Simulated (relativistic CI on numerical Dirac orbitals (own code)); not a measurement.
Line list: Forbidden lines, Fr⁶⁸⁺

Method of calculation: Dirac-Coulomb-Breit CI, KLI orbitals optimised for each configuration, a model potential for QED, unscaled Slater integrals (own radial code, finite nucleus).

CI space (outside the closed core [Ne]): 3s²3p⁶3d, 3s²3p⁵3d², 3s3p⁶3d², 3s²3p⁶4s, 3s²3p⁶4p, 3s²3p⁶4d, 3s²3p⁵3d4s, 3s²3p⁶4f, 3s²3p⁵3d4p, 3p⁶3d³, 3p⁵3d⁴, 3p⁵3d³4s. Double excitations out of closed p, d and f shells are left out; levels of such configurations are missing from the list, as are those of other unlisted configurations, and high levels can miss mixing partners. These lack a partner that the ground configuration has and come out too high: 3s²3p⁵3d4p.

```csv
λ vac (Å),Lower,Upper,Type,A (s⁻¹),E lower (eV),E upper (eV)
7.8931,3s3p⁶3d² ⁴F3/2 [43],3p⁶3d³ ⁴P1/2 [69],E2,3.52e+09,1363.37,2934.16
7.9055,3s3p⁶3d² ⁴F3/2 [43],3p⁶3d³ ²G7/2 [68],E2,1.10e+09,1363.37,2931.69
7.9298,3s3p⁶3d² ⁴F3/2 [43],3p⁶3d³ ⁴P3/2 [66],E2,3.15e+09,1363.37,2926.89
7.9667,3s3p⁶3d² ⁴F5/2 [44],3p⁶3d³ ²G7/2 [68],E2,2.21e+09,1375.41,2931.69
7.9709,3s3p⁶3d² ⁴F3/2 [43],3p⁶3d³ ⁴F5/2 [65],E2,2.16e+09,1363.37,2918.83
7.9750,3s3p⁶3d² ⁴F5/2 [44],3p⁶3d³ ²H9/2 [67],E2,3.13e+09,1375.41,2930.07
8.0331,3s3p⁶3d² ⁴F5/2 [44],3p⁶3d³ ⁴F5/2 [65],E2,1.34e+09,1375.41,2918.83
8.8881,3s3p⁶3d² ⁴F7/2 [51],3p⁶3d³ ⁴F5/2 [65],E2,2.14e+09,1523.88,2918.83
8.9048,3s3p⁶3d² ⁴F5/2 [44],3p⁶3d³ ²D3/2 [64],E2,4.07e+09,1375.41,2767.73
8.9358,3s3p⁶3d² ²G9/2 [54],3p⁶3d³ ²G7/2 [68],E2,1.19e+09,1544.19,2931.69
8.9462,3s3p⁶3d² ²G9/2 [54],3p⁶3d³ ²H9/2 [67],E2,1.51e+09,1544.19,2930.07
9.0169,3s3p⁶3d² ²G7/2 [56],3p⁶3d³ ²H9/2 [67],E2,1.41e+09,1555.06,2930.07
16.111,3s²3p⁵3d² ⁴G°11/2 [23],3s²3p⁵3d² ²G°9/2 [47],M1,2.35e+09,639.23,1408.79
16.126,3s²3p⁵3d² ²D°5/2 [24],3s²3p⁵3d² ²F°5/2 [49],M1,7.02e+08,649.75,1418.58
16.285,3s²3p⁵3d² ²H°11/2 [13],3s²3p⁵3d² ²H°9/2 [39],M1,2.30e+09,488.78,1250.13
16.285,3s²3p⁵3d² ²F°7/2 [26],3s²3p⁵3d² ²F°5/2 [49],M1,2.29e+09,657.23,1418.58
16.368,3s²3p⁵3d² ⁴G°9/2 [9],3s²3p⁵3d² ⁴G°7/2 [35],M1,1.93e+09,475.42,1232.91
16.396,3s²3p⁵3d² ⁴F°9/2 [25],3s²3p⁵3d² ²G°9/2 [47],M1,1.14e+09,652.60,1408.79
16.771,3s²3p⁵3d² ²G°9/2 [18],3s²3p⁵3d² ²H°9/2 [39],M1,1.07e+09,510.87,1250.13
17.343,3s²3p⁵3d² ²F°7/2 [28],3s²3p⁵3d² ⁴D°7/2 [45],M1,1.21e+09,684.72,1399.62
```

Terms are leading LS components. Brackets give the number of a level in order of energy, since labels repeat. The list gives strong lines, with weight on those to low levels, among the lowest 200 of 570 levels, so that lines to higher ones, which can be the strongest, are missing. Levels whose partners in the same complex of configurations lie outside the list can be far off, and so can their lines. Rates are taken at the computed energies, electric ones in the length gauge.

At this charge energies of transitions that change n are usually good to better than 1 %, and those within a shell (Δn = 0) to a few per cent.

LS names give the leading component of a level, which can be under half, so a name can repeat, a term be missing and a line seem to break the LS rules.

Time and hardware: the run behind this needed 0.38 s of wall time on one thread of Intel Xeon 6975P-C (Granite Rapids). The host was shared, so the time is rough.
